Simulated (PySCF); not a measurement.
HAlClFSe (SMILES [F][Al]([Cl])[SeH]), singlet, geometry from GFN2-xTB (such geometries of metal compounds can be far from the true shape); PySCF with M062X/6-31G, IEF-PCM(toluene).

Here is a job for PySCF.
```python
from pyscf import gto, scf, dft, solvent

mol = gto.M(
    atom='''
Al    0.07090545   -0.46661052    0.58425776
Cl    1.80408437   -1.49793956    0.54056999
F    -0.99924496   -0.70788691    1.82368913
Se   -0.61048183    1.07609139   -0.96889304
H    -1.84161832    1.31478426   -0.25587936
''',
    basis='6-31g',
    verbose=4,
)

mf = dft.RKS(mol)
mf.xc = 'm062x'
mf = mf.PCM()
mf.with_solvent.method = 'IEF-PCM'
mf.with_solvent.eps = 2.3741
mf.kernel()
mf.analyze()
```

Problem. Predict the main parts of the log of this PySCF run.

Solution. 
```
PySCF version 2.14.0

[INPUT] verbose = 4
[INPUT] num. atoms = 5
[INPUT] num. electrons = 74
[INPUT] charge = 0
[INPUT] spin (= nelec alpha-beta = 2S) = 0
[INPUT] symmetry False subgroup None
[INPUT] Mole.unit = angstrom
[INPUT] Symbol           X                Y                Z      unit          X                Y                Z       unit  Magmom
[INPUT]  1 Al     0.070905450000  -0.466610520000   0.584257760000 AA    0.133991881239  -0.881766089641   1.104087152552 Bohr   0.0
[INPUT]  2 Cl     1.804084370000  -1.497939560000   0.540569990000 AA    3.409225364909  -2.830695519551   1.021529232259 Bohr   0.0
[INPUT]  3 F     -0.999244960000  -0.707886910000   1.823689130000 AA   -1.888299305752  -1.337712387065   3.446272992046 Bohr   0.0
[INPUT]  4 Se    -0.610481830000   1.076091390000  -0.968893040000 AA   -1.153643462723   2.033518012103  -1.830942489597 Bohr   0.0
[INPUT]  5 H     -1.841618320000   1.314784260000  -0.255879360000 AA   -3.480154250782   2.484582164289  -0.483541911329 Bohr   0.0

nuclear repulsion = 369.530601485065
number of shells = 32
number of NR pGTOs = 208
number of NR cGTOs = 64
basis = 6-31g
ecp = {}

******** <class 'pyscf.solvent._attach_solvent.PCMRKS'> ********
method = PCMRKS
initial guess = minao
damping factor = 0
level_shift factor = 0
DIIS = <class 'pyscf.scf.diis.CDIIS'>
diis_start_cycle = 1
diis_space = 8
diis_damp = 0
SCF conv_tol = 1e-09
SCF conv_tol_grad = None
SCF max_cycles = 50
direct_scf = True
direct_scf_tol = 1e-13
XC library pyscf.dft.libxc version 7.1.2
    S. Lehtola, C. Steigemann, M. J. T. Oliveira, and M. A. L. Marques,  SoftwareX 7, 1–5 (2018)
XC functionals = m062x
    Y. Zhao and D. G. Truhlar,  Theor. Chem. Acc. 120, 215 (2008)
    Y. Zhao and D. G. Truhlar,  Theor. Chem. Acc. 120, 215 (2008)
radial grids:
    Treutler-Ahlrichs [JCP 102, 346 (1995); DOI:10.1063/1.469408] (M4) radial grids

becke partition: Becke, JCP 88, 2547 (1988); DOI:10.1063/1.454033
pruning grids: <function nwchem_prune>
grids dens level: 3
symmetrized grids: False
atomic radii adjust function: <function treutler_atomic_radii_adjust>
small_rho_cutoff = 0
******** <class 'pyscf.solvent.pcm.PCM'> (In testing) ********

WARN: PCM is an experimental feature. It is still in testing.
Features and APIs may be changed in the future.

lebedev_order = 29 (302 grids per sphere)
eps = 2.3741
frozen = False
Set gradient conv threshold to 3.16228e-05
Initial guess from minao.
tot grids = 82560
PCM E_diel = -0.000504492861953113
Solvent Energy = -0.000504492861953113
init E= -3203.65804030067
  HOMO = -0.306939549326678  LUMO = -0.0596990933624175  gap/eV = 6.72776
PCM E_diel = -0.0145414285580536
Solvent Energy = -0.0145414285580536
cycle= 1 E= -3204.18419535182  delta_E= -0.526  |g|= 0.632  |ddm|= 2.25
  HOMO = -0.313220930511355  LUMO = -0.0258222219934026  gap/eV = 7.82052
PCM E_diel = -0.0048190898195608
Solvent Energy = -0.0048190898195608
cycle= 2 E= -3204.18799854739  delta_E= -0.0038  |g|= 0.708  |ddm|= 1.35
  HOMO = -0.325078864435826  LUMO = -0.0262593978630501  gap/eV = 8.13129
PCM E_diel = -0.00776462446690225
Solvent Energy = -0.00776462446690225
cycle= 3 E= -3204.26926352363  delta_E= -0.0813  |g|= 0.071  |ddm|= 0.593
  HOMO = -0.329275556593591  LUMO = -0.0224471011868648  gap/eV = 8.34923
PCM E_diel = -0.00815205455401371
Solvent Energy = -0.00815205455401371
cycle= 4 E= -3204.27034050602  delta_E= -0.00108  |g|= 0.0137  |ddm|= 0.0962
  HOMO = -0.326755058568404  LUMO = -0.0202313053233869  gap/eV = 8.34094
PCM E_diel = -0.00816786795892846
Solvent Energy = -0.00816786795892846
cycle= 5 E= -3204.27038779578  delta_E= -4.73e-05  |g|= 0.00196  |ddm|= 0.0228
  HOMO = -0.326663618642309  LUMO = -0.0205688498551098  gap/eV = 8.32926
PCM E_diel = -0.00814552394701366
Solvent Energy = -0.00814552394701366
cycle= 6 E= -3204.27038962029  delta_E= -1.82e-06  |g|= 0.000478  |ddm|= 0.00565
  HOMO = -0.32684108971789  LUMO = -0.0206002124591351  gap/eV = 8.33324
PCM E_diel = -0.00814972385393105
Solvent Energy = -0.00814972385393105
cycle= 7 E= -3204.27038976424  delta_E= -1.44e-07  |g|= 0.000126  |ddm|= 0.00144
  HOMO = -0.326795584496167  LUMO = -0.0205945152403513  gap/eV = 8.33216
PCM E_diel = -0.00814935918938533
Solvent Energy = -0.00814935918938533
cycle= 8 E= -3204.27038977552  delta_E= -1.13e-08  |g|= 6.41e-05  |ddm|= 0.00042
  HOMO = -0.326802678985471  LUMO = -0.0205941881216711  gap/eV = 8.33236
PCM E_diel = -0.00814920493583042
Solvent Energy = -0.00814920493583042
cycle= 9 E= -3204.270389777  delta_E= -1.48e-09  |g|= 1.05e-05  |ddm|= 0.000128
  HOMO = -0.326803451542704  LUMO = -0.020594602502237  gap/eV = 8.33237
PCM E_diel = -0.00814922415220297
Solvent Energy = -0.00814922415220297
cycle= 10 E= -3204.2703897771  delta_E= -1e-10  |g|= 1.22e-06  |ddm|= 3.31e-05
  HOMO = -0.32680321505644  LUMO = -0.0205944423861086  gap/eV = 8.33237
PCM E_diel = -0.00814922217892874
Solvent Energy = -0.00814922217892874
Extra cycle  E= -3204.2703897771  delta_E= 4.55e-12  |g|= 4.51e-07  |ddm|= 4.1e-06
converged SCF energy = -3204.2703897771
**** SCF Summaries ****
Total Energy =                       -3204.270389777097535
Nuclear Repulsion Energy =             369.530601485065347
One-electron Energy =                -5193.609924991351363
Two-electron Energy =                 1619.817082951367183
Two-electron Coulomb Energy =         1764.984370072825186
DFT Exchange-Correlation Energy =     -145.167287121457917
HOMO-LUMO gap [eV] =                     8.332365115842805
**** MO energy ****
MO #1   energy= -456.213347771481  occ= 2
MO #2   energy= -102.652951464485  occ= 2
MO #3   energy= -58.8371661307544  occ= 2
MO #4   energy= -56.9647228894701  occ= 2
MO #5   energy= -52.8982750327044  occ= 2
MO #6   energy= -52.8974731711542  occ= 2
MO #7   energy= -52.8960214877363  occ= 2
MO #8   energy= -25.2314003517841  occ= 2
MO #9   energy= -9.8229805582306   occ= 2
MO #10  energy= -8.10565607206437  occ= 2
MO #11  energy= -7.54321712602651  occ= 2
MO #12  energy= -7.53802207670822  occ= 2
MO #13  energy= -7.53758836094521  occ= 2
MO #14  energy= -6.04492778875667  occ= 2
MO #15  energy= -6.04103941741312  occ= 2
MO #16  energy= -6.03417767830437  occ= 2
MO #17  energy= -4.49855497698489  occ= 2
MO #18  energy= -2.99935732714491  occ= 2
MO #19  energy= -2.99784286426699  occ= 2
MO #20  energy= -2.99730480274947  occ= 2
MO #21  energy= -2.29199432603027  occ= 2
MO #22  energy= -2.29048876437736  occ= 2
MO #23  energy= -2.28438952248574  occ= 2
MO #24  energy= -2.28140559155728  occ= 2
MO #25  energy= -2.28071814451718  occ= 2
MO #26  energy= -1.30284643198793  occ= 2
MO #27  energy= -0.951075021201583 occ= 2
MO #28  energy= -0.810102220695228 occ= 2
MO #29  energy= -0.564561538739575 occ= 2
MO #30  energy= -0.513697001157863 occ= 2
MO #31  energy= -0.50698906126323  occ= 2
MO #32  energy= -0.497935744422096 occ= 2
MO #33  energy= -0.459196570893814 occ= 2
MO #34  energy= -0.422579091807492 occ= 2
MO #35  energy= -0.417871199898304 occ= 2
MO #36  energy= -0.380639241063162 occ= 2
MO #37  energy= -0.32680321505644  occ= 2
MO #38  energy= -0.0205944423861086 occ= 0
MO #39  energy= -0.00746075203686924 occ= 0
MO #40  energy= 0.044164191425033  occ= 0
MO #41  energy= 0.0855154509897544 occ= 0
MO #42  energy= 0.0975495506485107 occ= 0
MO #43  energy= 0.158761563327857  occ= 0
MO #44  energy= 0.170918135311652  occ= 0
MO #45  energy= 0.232313769835406  occ= 0
 ** Mulliken pop on meta-lowdin orthogonal AOs  **
 ** Mulliken pop  **
 ** Mulliken atomic charges  **
charge of    0Al =      0.88907
charge of    1Cl =     -0.27443
charge of    2F =     -0.50460
charge of    3Se =     -0.19386
charge of    4H =      0.08382
Dipole moment(X, Y, Z, Debye): -0.79667,  0.80533, -0.43585
```
